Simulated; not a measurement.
input.yaml

```yaml
crystal:
  periodic: [false, false, false]
  atoms:
    - { symbol: Si, position_ang: [-0.362838, 0.498944, -0.352854] }
    - { symbol: Cl, position_ang: [1.4949, 1.2989, 0.091939] }
    - { symbol: O, position_ang: [-0.324972, -1.130318, -0.158176] }
    - { symbol: Si, position_ang: [0.162505, -2.438159, 0.75058] }
    - { symbol: H, position_ang: [-0.66205, 0.804719, -1.772458] }
    - { symbol: H, position_ang: [-1.3446, 1.112671, 0.579325] }
    - { symbol: H, position_ang: [0.3187, 3.923134, -0.948049] }
    - { symbol: H, position_ang: [-0.182603, 4.419694, -1.230969] }
    - { symbol: H, position_ang: [1.651052, -2.477306, 0.831485] }
    - { symbol: H, position_ang: [-0.407702, -2.343265, 2.12744] }
    - { symbol: H, position_ang: [-0.342291, -3.668813, 0.081838] }
basis:
  gaussian: { orbitals: def2-SVP }
hamiltonian:
  xc: pbe0
neb:
  order_check: false
  images: 5
  f_tol: 0.03
  max_iterations: 60
  spring: 20.0
  final_atoms:
    - { symbol: Si, position_ang: [-1.12349742, 0.93298405, -0.76438415] }
    - { symbol: Cl, position_ang: [2.36161776, 1.88530864, 1.00709496] }
    - { symbol: O, position_ang: [0.14179232, -0.00308258, -0.17739509] }
    - { symbol: Si, position_ang: [0.33944927, -1.54745734, 0.45322028] }
    - { symbol: H, position_ang: [-1.90806039, 0.13442201, -1.75250956] }
    - { symbol: H, position_ang: [-2.0134873, 1.34659317, 0.35944031] }
    - { symbol: H, position_ang: [1.5203207, 1.09326152, 0.40401359] }
    - { symbol: H, position_ang: [-0.52104455, 2.12546848, -1.41755429] }
    - { symbol: H, position_ang: [1.80058318, -1.82045187, 0.49754864] }
    - { symbol: H, position_ang: [-0.24677519, -1.61549372, 1.82356869] }
    - { symbol: H, position_ang: [-0.35079737, -2.53135134, -0.43294239] }
  initial_path:
    images:
      - { positions_ang: [[-0.362838, 0.498944, -0.352854], [1.4949, 1.2989, 0.091939], [-0.324972, -1.130318, -0.158176], [0.162505, -2.438159, 0.75058], [-0.66205, 0.804719, -1.772458], [-1.3446, 1.112671, 0.579325], [0.3187, 3.923134, -0.948049], [-0.182603, 4.419694, -1.230969], [1.651052, -2.477306, 0.831485], [-0.407702, -2.343265, 2.12744], [-0.342291, -3.668813, 0.081838]] }
      - { positions_ang: [[-0.43432245, 0.61707148, -0.38844529], [1.57760815, 1.40085497, 0.07124302], [-0.33370417, -0.98646085, -0.12971264], [0.16523201, -2.31338069, 0.723311], [-0.68092606, 0.7789563, -1.81266303], [-1.3498021, 1.19182163, 0.6029999], [0.40748388, 3.53822863, -0.83346558], [-0.24015416, 3.83910152, -1.1038341], [1.64207564, -2.31410331, 0.81183437], [-0.43066935, -2.26315612, 2.07829533], [-0.32272039, -3.48873255, -0.01946199]] }
      - { positions_ang: [[-0.50580691, 0.73519897, -0.42403657], [1.6603163, 1.50280994, 0.05054705], [-0.34243635, -0.8426037, -0.10124927], [0.16795903, -2.18860238, 0.696042], [-0.69980213, 0.75319359, -1.85286806], [-1.35500419, 1.27097225, 0.6266748], [0.49626776, 3.15332326, -0.71888216], [-0.29770531, 3.25850903, -0.97669921], [1.63309928, -2.15090063, 0.79218374], [-0.45363669, -2.18304723, 2.02915066], [-0.30314978, -3.3086521, -0.12076198]] }
      - { positions_ang: [[-0.57729136, 0.85332645, -0.45962786], [1.74302445, 1.60476491, 0.02985107], [-0.35116852, -0.69874655, -0.07278591], [0.17068604, -2.06382407, 0.66877301], [-0.71867819, 0.72743089, -1.89307308], [-1.36020629, 1.35012288, 0.6503497], [0.58505165, 2.76841789, -0.60429874], [-0.35525647, 2.67791655, -0.84956431], [1.62412291, -1.98769794, 0.7725331], [-0.47660404, -2.10293835, 1.98000599], [-0.28357918, -3.12857165, -0.22206197]] }
      - { positions_ang: [[-0.75936005, 0.87987898, -0.56121329], [1.94922222, 1.69827949, 0.35559903], [-0.18684824, -0.46685856, -0.10765564], [0.22694045, -1.89170183, 0.5969221], [-1.11513893, 0.52976126, -1.84621857], [-1.57796663, 1.34894631, 0.5533799], [0.896808, 2.21003243, -0.26819463], [-0.41051916, 2.49376719, -1.0388943], [1.682943, -1.93194925, 0.68087162], [-0.39999442, -1.9404568, 1.92786022], [-0.30598524, -2.92949822, -0.29235544]] }
      - { positions_ang: [[-0.94142873, 0.90643152, -0.66279872], [2.15541999, 1.79179406, 0.681347], [-0.02252796, -0.23497057, -0.14252536], [0.28319486, -1.71957958, 0.52507119], [-1.51159966, 0.33209163, -1.79936407], [-1.79572697, 1.34776974, 0.45641011], [1.20856435, 1.65164698, 0.06790948], [-0.46578186, 2.30961783, -1.2282243], [1.74176309, -1.87620056, 0.58921013], [-0.3233848, -1.77797526, 1.87571446], [-0.32839131, -2.73042478, -0.36264892]] }
      - { positions_ang: [[-1.12349742, 0.93298405, -0.76438415], [2.36161776, 1.88530864, 1.00709496], [0.14179232, -0.00308258, -0.17739509], [0.33944927, -1.54745734, 0.45322028], [-1.90806039, 0.13442201, -1.75250956], [-2.0134873, 1.34659317, 0.35944031], [1.5203207, 1.09326152, 0.40401359], [-0.52104455, 2.12546848, -1.41755429], [1.80058318, -1.82045187, 0.49754864], [-0.24677519, -1.61549372, 1.82356869], [-0.35079737, -2.53135134, -0.43294239]] }
```

Command:

```bash
$ dft run input.yaml --threads 2 --pin off --max-ram 3072MiB --backend cpu --events-out ev --progress --plain --runs-dir out
```

Hardware: 2 threads of Intel(R) Xeon(R) Processor @ 2.70GHz, with other jobs on the host.

Problem. Roughly how long does this run take, and how much memory?

Solution. 6.5 min, with a peak of 0.24 GiB, for 31 band iterations.
